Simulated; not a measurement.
Reactions of `CBCC(O)=S`.

Isolated molecules relaxed with PBE0-D4/def2-TZVP; ΔE leaves out vibrations. CCSD(T)/CBS is the MP2 limit (def2-TZVPP, def2-QZVPP) plus CCSD(T) − MP2 in def2-TZVPP, frozen cores. This one scheme is used for every species. For Br, Ge, Se outer-core shells are correlated without core-valence functions, which leaves a few kJ/mol of doubt a bond. Scalar relativity is left out up to krypton. One conformer a species, not always the lowest.

Q: Order these by ΔE at CCSD(T)/CBS, lowest first. (Best estimate.)
A. `CBCC(O)=S` + H₂O → `CBO` + `CC(O)=S`
B. `CBCC(O)=S` + H₂Se → `OC(=S)[SeH]` + `CBC`
C. `CBCC(O)=S` + `[CH3][GeH]([OH])[SeH]` → `C[O][GeH]([CH3])[SeH]` + `BCC(O)=S`
D. `CBCC(O)=S` + `O=C(O)O` → `CBOC(=O)O` + `CC(O)=S`
E. `CBCC(O)=S` + `C=CBr` → `C=C(Br)BC` + `CC(O)=S`
F. `CBCC(O)=S` + `[AlH3]` → `C[BH][AlH2]` + `CC(O)=S`
G. `CBCC(O)=S` + H–F → `CBCF` + `OC=S`
H. `CBCC(O)=S` + `[OH][GeH3]` → `OC(=S)[O][GeH3]` + `CBC`

A: A (-156.6 kJ/mol), D (-130.8 kJ/mol), E (-50.7 kJ/mol), H (-27.9 kJ/mol), B (-6.6 kJ/mol), F (+20.2 kJ/mol), G (+90.5 kJ/mol), C (+113.9 kJ/mol).

Largest T1 diagnostic: 0.018, for `OC=S`.

Wall times of runs on species here: PBE0-D4/def2-TZVP vibrational analysis (15 runs), 0.8 s to 2.3 min each. They ran on 2 to 4 threads of various AMD EPYC, Arm Neoverse and Intel Xeon processors (where recorded). Some shared hosts; development build.
